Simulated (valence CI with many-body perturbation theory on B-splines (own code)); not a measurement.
## Fm¹⁷⁺: electric-dipole lines

Calculated by relativistic CI+MBPT: five valence electrons over a frozen Dirac-Fock core [Xe] 4f14 5d10, radial functions for each j: 7 s, 7 p, 7 d, 7 f, 4 g, 2 h, with the one-electron correlation potential Σ1 (screened to all orders), the two-electron term Σ2, the three-electron term Σ3, Breit, model QED; selected single and double excitations, second order for the rest, scaled by the run's own slope (own B-spline code, finite nucleus).

No measured spectrum was set against this ion. As an estimate, terms of the open shell hold to a few per cent of their energy, and close levels can change places; configurations with another count of f electrons can be misplaced by thousands of cm⁻¹. Among the levels kept, up to 1500 cm⁻¹ of a level comes from second order outside the variational space, and about a tenth of that is noise between levels of different J, which matters for small intervals.

Lines 151 to 200 of 519 in falling wavelength, among levels below 300720 cm⁻¹, chosen from the strongest by gf and those to the six lowest levels. Wavelengths and rates use the calculated energies, so an error of 2000 cm⁻¹ moves a line at 42.51 nm by 0.85 % and its rate by three times that or more. Electric multipoles are in the length gauge, E1 and E2 with the static RPA response of the core. Weak lines are less certain than strong ones. Lines between different terms over intervals too small for the method are left out, as are lines whose strength nearly cancels. Where a level lies close to another of its J and parity, the split of strength between their lines is uncertain. The highest levels of a list are the least certain.

Levels are named by their leading jj configuration (3d3/2^4 stands for four electrons in 3d with j = 3/2), which in mixed levels can hold well under half, so a name can repeat and another be missing. Letters in brackets count levels of one name in rising energy.

```
λ vac (nm)                                Upper                               Lower   A (s⁻¹)  S (a.u.)
     42.51       (5f5/2 5f7/2^2 6s 6p1/2) J=5/2      (5f5/2^2 5f7/2 6s^2) J=3/2 [b]  1.19e+08  2.71e-02
     42.48       (5f5/2^2 5f7/2^2 6s) J=7/2 [a]          (5f5/2^2 6s^2 6p1/2) J=5/2  2.31e+08  6.99e-02
     42.47  (5f5/2^2 5f7/2 6s 6p1/2) J=13/2 [d]     (5f5/2 5f7/2 6s^2 6p1/2) J=11/2  4.54e+08  2.40e-01
     42.45      (5f5/2 5f7/2^2 6s 6p1/2) J=13/2     (5f5/2 5f7/2^2 6s^2) J=11/2 [a]  4.98e+07  2.63e-02
     42.45      (5f5/2^2 5f7/2^2 6s) J=11/2 [f]      (5f5/2 5f7/2^2 6s^2) J=9/2 [a]  1.91e+08  8.67e-02
     42.43   (5f5/2^2 5f7/2 6s 6p1/2) J=7/2 [c]                (5f5/2^3 6s^2) J=5/2  2.90e+08  8.76e-02
     42.40       (5f5/2^2 5f7/2^2 6s) J=5/2 [f]      (5f5/2 5f7/2^2 6s^2) J=3/2 [a]  1.12e+08  2.52e-02
     42.38       (5f5/2^2 5f7/2^2 6s) J=3/2 [c]      (5f5/2^2 5f7/2 6s^2) J=3/2 [b]  2.17e+08  3.27e-02
     42.38        (5f5/2^3 5f7/2 6s) J=13/2 [b]         (5f5/2^2 5f7/2 6s^2) J=13/2  1.08e+08  5.67e-02
     42.36       (5f5/2^2 5f7/2^2 6s) J=9/2 [f]     (5f5/2 5f7/2 6s^2 6p1/2) J=11/2  1.22e+08  4.58e-02
     42.35      (5f5/2^2 5f7/2^2 6s) J=15/2 [c]     (5f5/2 5f7/2^2 6s^2) J=13/2 [a]  4.74e+07  2.84e-02
     42.35   (5f5/2^2 5f7/2 6s 6p1/2) J=5/2 [d]      (5f5/2^2 5f7/2 6s^2) J=7/2 [a]  1.39e+08  3.13e-02
     42.33  (5f5/2 5f7/2^2 6s 6p1/2) J=11/2 [d]     (5f5/2 5f7/2^2 6s^2) J=11/2 [a]  1.00e+08  4.50e-02
     42.32       (5f5/2^2 5f7/2^2 6s) J=9/2 [h]      (5f5/2 5f7/2^2 6s^2) J=7/2 [a]  1.15e+08  4.30e-02
     42.28  (5f5/2^2 5f7/2 6s 6p1/2) J=11/2 [e]  (5f5/2 5f7/2 6s^2 6p1/2) J=9/2 [a]  1.23e+08  5.49e-02
     42.28  (5f5/2 5f7/2^2 6s 6p1/2) J=11/2 [b]     (5f5/2 5f7/2 6s^2 6p1/2) J=11/2  9.26e+07  4.14e-02
     42.26  (5f5/2 5f7/2^2 6s 6p1/2) J=11/2 [c]      (5f5/2 5f7/2^2 6s^2) J=9/2 [a]  6.38e+07  2.85e-02
     42.26       (5f5/2^2 5f7/2^2 6s) J=9/2 [b]      (5f5/2^2 5f7/2 6s^2) J=7/2 [a]  8.95e+07  3.34e-02
     42.26       (5f5/2^2 5f7/2^2 6s) J=5/2 [f]      (5f5/2 5f7/2^2 6s^2) J=7/2 [a]  1.11e+08  2.48e-02
     42.25       (5f5/2^2 5f7/2^2 6s) J=9/2 [g]      (5f5/2 5f7/2^2 6s^2) J=9/2 [a]  2.12e+08  7.87e-02
     42.24           (5f5/2^2 6s 6p1/2^2) J=9/2      (5f5/2^2 5f7/2 6s^2) J=7/2 [b]  1.40e+08  5.20e-02
     42.22   (5f5/2^2 5f7/2 6s 6p1/2) J=5/2 [i]      (5f5/2^2 5f7/2 6s^2) J=3/2 [b]  1.57e+08  3.50e-02
     42.22         (5f5/2^3 5f7/2 6s) J=7/2 [d]      (5f5/2^2 5f7/2 6s^2) J=7/2 [a]  1.54e+08  4.57e-02
     42.21         (5f5/2^3 5f7/2 6s) J=9/2 [d]          (5f5/2^2 5f7/2 6s^2) J=9/2  4.47e+08  1.66e-01
     42.21   (5f5/2^2 5f7/2 6s 6p1/2) J=7/2 [b]          (5f5/2^2 6s^2 6p1/2) J=9/2  8.56e+07  2.54e-02
     42.21   (5f5/2^2 5f7/2 6s 6p1/2) J=7/2 [d]          (5f5/2^2 5f7/2 6s^2) J=9/2  3.95e+07  1.17e-02
     42.19      (5f5/2^2 5f7/2^2 6s) J=17/2 [d]         (5f5/2 5f7/2^2 6s^2) J=15/2  9.08e+07  6.06e-02
     42.18   (5f5/2^2 5f7/2 6s 6p1/2) J=9/2 [c]      (5f5/2^2 5f7/2 6s^2) J=7/2 [a]  2.12e+08  7.86e-02
     42.17      (5f5/2^2 5f7/2^2 6s) J=11/2 [e]     (5f5/2 5f7/2 6s^2 6p1/2) J=11/2  5.52e+07  2.45e-02
     42.17      (5f5/2^2 5f7/2^2 6s) J=15/2 [f]         (5f5/2 5f7/2^2 6s^2) J=15/2  4.13e+07  2.45e-02
     42.16         (5f5/2^3 5f7/2 6s) J=7/2 [c]          (5f5/2^2 6s^2 6p1/2) J=7/2  3.72e+08  1.10e-01
     42.14  (5f5/2^2 5f7/2 6s 6p1/2) J=13/2 [e]         (5f5/2 5f7/2^2 6s^2) J=15/2  1.74e+08  9.00e-02
     42.13      (5f5/2^2 5f7/2^2 6s) J=11/2 [a]          (5f5/2^2 5f7/2 6s^2) J=9/2  2.12e+08  9.37e-02
     42.09         (5f5/2^3 5f7/2 6s) J=5/2 [b]                (5f5/2^3 6s^2) J=3/2  7.97e+07  1.76e-02
     42.04      (5f5/2^2 5f7/2^2 6s) J=15/2 [a]         (5f5/2^2 5f7/2 6s^2) J=15/2  4.99e+08  2.93e-01
     41.97      (5f5/2^2 5f7/2^2 6s) J=11/2 [g]      (5f5/2 5f7/2^2 6s^2) J=9/2 [a]  1.81e+08  7.91e-02
     41.96       (5f5/2^2 5f7/2^2 6s) J=9/2 [b]          (5f5/2^2 6s^2 6p1/2) J=7/2  2.48e+08  9.05e-02
     41.93       (5f5/2^2 5f7/2^2 6s) J=9/2 [d]  (5f5/2 5f7/2 6s^2 6p1/2) J=9/2 [a]  7.96e+07  2.90e-02
     41.92      (5f5/2^2 5f7/2^2 6s) J=13/2 [d]     (5f5/2^2 5f7/2 6s^2) J=11/2 [b]  1.11e+08  5.64e-02
     41.92         (5f5/2^3 5f7/2 6s) J=7/2 [d]          (5f5/2^2 6s^2 6p1/2) J=7/2  2.71e+08  7.88e-02
     41.90  (5f5/2 5f7/2^2 6s 6p1/2) J=15/2 [b]         (5f5/2 5f7/2^2 6s^2) J=15/2  1.25e+08  7.29e-02
     41.90   (5f5/2^2 5f7/2 6s 6p1/2) J=7/2 [e]      (5f5/2^2 5f7/2 6s^2) J=7/2 [a]  1.19e+08  3.46e-02
     41.88       (5f5/2^2 5f7/2^2 6s) J=5/2 [f]  (5f5/2 5f7/2 6s^2 6p1/2) J=5/2 [a]  1.27e+08  2.76e-02
     41.88   (5f5/2^2 5f7/2 6s 6p1/2) J=7/2 [c]          (5f5/2^2 6s^2 6p1/2) J=9/2  1.19e+08  3.44e-02
     41.86       (5f5/2^2 5f7/2^2 6s) J=9/2 [i]      (5f5/2 5f7/2^2 6s^2) J=9/2 [a]  1.36e+08  4.91e-02
     41.86       (5f5/2^2 5f7/2^2 6s) J=7/2 [f]      (5f5/2^2 5f7/2 6s^2) J=5/2 [b]  9.09e+07  2.63e-02
     41.85       (5f5/2^2 5f7/2^2 6s) J=7/2 [i]      (5f5/2 5f7/2^2 6s^2) J=7/2 [a]  1.65e+08  4.76e-02
     41.84  (5f5/2 5f7/2^2 6s 6p1/2) J=11/2 [b]     (5f5/2 5f7/2^2 6s^2) J=13/2 [a]  9.41e+07  4.08e-02
     41.84   (5f5/2^2 5f7/2 6s 6p1/2) J=7/2 [h]  (5f5/2 5f7/2 6s^2 6p1/2) J=9/2 [b]  1.65e+08  4.77e-02
     41.83      (5f5/2^2 5f7/2^2 6s) J=13/2 [f]     (5f5/2 5f7/2 6s^2 6p1/2) J=11/2  7.67e+07  3.88e-02
```

The calculation behind this took 23 min on one thread of Intel Xeon at 2.3 GHz. The host was shared with other jobs.
